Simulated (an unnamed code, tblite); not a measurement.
Spin states of Mn(bpy)Cl2 (C10H8Cl2MnN2), formally d⁵, each relaxed with PBE-D4/def2-SVP in the unnamed code. Electronic energies in the gas phase.

The xTB rows come from tblite. Correlated methods freeze 27 core orbitals; core or outer-core shells of Mn are correlated, in sets that lack core-valence functions. Single mean-field runs in def2-TZVP are fitted with def2-universal-jkfit.

Doublet geometry (C2v within 0.1 Å):

```xyz
23

Mn    0.037   -1.047    1.964
N     1.170   -0.040    0.903
C     2.453    0.263    1.255
C     3.278    1.022    0.440
C     2.784    1.504   -0.800
C     1.477    1.201   -1.167
C     0.671    0.425   -0.308
C    -0.687    0.010   -0.504
C    -1.531    0.279   -1.602
C    -2.830   -0.217   -1.612
C    -3.279   -0.988   -0.508
C    -2.418   -1.228    0.552
N    -1.142   -0.746    0.570
H     2.789   -0.133    2.225
H     4.305    1.239    0.766
H     3.424    2.108   -1.459
H     1.060    1.557   -2.120
H    -1.148    0.879   -2.440
H    -3.499   -0.016   -2.461
H    -4.298   -1.398   -0.477
H    -2.719   -1.821    1.429
Cl   -0.574    0.256    3.583
Cl    0.678   -3.108    1.770
```

Sextet geometry (C2 within 0.1 Å):

```xyz
23

Mn   -1.9551    0.5858    1.4720
N    -1.1888    0.8446   -0.5315
C    -1.9322    1.3618   -1.5299
C    -1.5327    1.3035   -2.8676
C    -0.3294    0.6475   -3.1826
C     0.4230    0.0742   -2.1530
C    -0.0300    0.1911   -0.8244
C     0.6743   -0.3834    0.3397
C     2.0180   -0.8055    0.3154
C     2.5905   -1.3249    1.4804
C     1.8172   -1.3892    2.6532
C     0.4976   -0.9316    2.6101
N    -0.0686   -0.4674    1.4784
H    -2.8911    1.8110   -1.2241
H    -2.1600    1.7567   -3.6482
H     0.0086    0.5669   -4.2265
H     1.3437   -0.4812   -2.3791
H     2.6150   -0.7054   -0.6015
H     3.6384   -1.6598    1.4807
H     2.2325   -1.7797    3.5930
H    -0.1415   -0.9019    3.5075
Cl   -4.0301    0.0066    0.8374
Cl   -1.5994    1.6802    3.4006
```

Run but left out: HF/STO-3G, HF/def2-TZVP, r2SCAN-D4/def2-TZVP, PBE0-D4/def2-TZVP, ωB97M-V/def2-TZVP, MP2/def2-TZVP (doublet: ⟨S²⟩ 1.12 to 3.53, where a pure state has 0.75).

The quartet was relaxed too but is left out (at the level of its geometry, ⟨S²⟩ 4.19, where a pure state has 3.75); at PBE0-D4/def2-TZVP it lies 1.08 eV above the lowest shown.

(1) Estimate which spin state lies lowest at each of these levels, and by how much: GFN1-xTB; GFN2-xTB; LDA (SPW92)/def2-TZVP; PBE-D4/def2-TZVP; RPA@PBE/def2-TZVP.

## Answers

(1) 
```tsv
level	sextet − doublet (kJ/mol)	lowest of these	remarks
GFN1-xTB	198.0	doublet	–
GFN2-xTB	226.0	doublet	–
LDA (SPW92)/def2-TZVP	-47.9	sextet	–
PBE-D4/def2-TZVP	-93.5	sextet	spin-contaminated (⟨S²⟩ 1.01) (doublet)
RPA@PBE/def2-TZVP	-188.5	sextet	spin-contaminated (⟨S²⟩ 1.01) (doublet)
```

The xTB methods have no term that favours high spin, so they put low spin too low.

Cost (inputs of 23 atoms), wall time on AMD EPYC 7R13: PBE-D4/def2-TZVP single point in the unnamed code (2 runs), 5.5 to 7 s each on one NVIDIA H100 GPU, with 2 threads; PBE-D4/def2-SVP relaxation in the unnamed code (2 runs), 65 to 72 s each on one NVIDIA H100 GPU, with 2 threads. The times give a sense of scale, and aren't a controlled comparison. The hosts and some GPUs were shared, so the times are rough. The unnamed code was a development build.
